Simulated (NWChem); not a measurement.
|  | SMILES | formula | geometry optimised at |
|---|---|---|---|
| A | O[SeH] | H2SeO | PBE0/def2-SVP |
| B | F[SiH2][GeH3] | GeSiH5F | PBE0/def2-SVP |
| C | [SH][Ge][NH2] | GeNH3S, singlet | PBE0/def2-SVP |
| D | [SnH][I] | SnHI, singlet | PBE0/def2-SVP |

Problem. Rank by lowest singlet excitation energy, lowest first, as NWChem gives it at B3LYP/def2-SVPD, TDA; def2 core potentials past Kr. Flexible species stand in one conformer each, which need not be the lowest.

Solution. D (2.33 eV), A (3.78 eV), C (4.43 eV), B (6.41 eV)
